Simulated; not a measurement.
Values are calculated unless marked as measured or tabulated.
F2+, 7 electrons, occupied as [He] 2p3 3d2 (not the ground configuration).

Level of theory: Dirac Kohn-Sham, XLYP, spin-unpolarised, spherical densities, point nucleus; open shells fill j = l - 1/2 first (a radial shooting solver on a logarithmic mesh with Libxc functionals).

Energy parts (Ry):
total: -185.37248
kinetic: 185.41632
electron-nucleus: -415.70316
Hartree: 61.23510
exchange-correlation: -16.32074

Orbitals (lengths in bohr, moments of r in powers of bohr):
orbital	occ.	eigenvalue (Ry)	<r^2>
1s1/2	2	-55.15026	0.04162
2s1/2	0	-6.73645	0.8650
2p1/2	2	-5.43976	0.7789
2p3/2	1	-5.43157	0.7809
3p1/2	0	-1.35858	8.013
3p3/2	0	-1.35735	8.026
3d3/2	2	-0.98424	8.594
3d5/2	0	-0.98410	8.597

The highest occupied level is 3d3/2 at -13.391 eV. The configuration is held as typed, so some empty levels lie below it. Summed over all electrons, <r^2> = 19.61 bohr^2, which gives a Langevin (diamagnetic) susceptibility term of -15.5 x 10^-6 cm^3/mol. The density falls to 0.001 e/bohr^3 at r = 4.23 bohr.

The run behind this took 0.07 s (wall time) on one thread (processor not recorded).
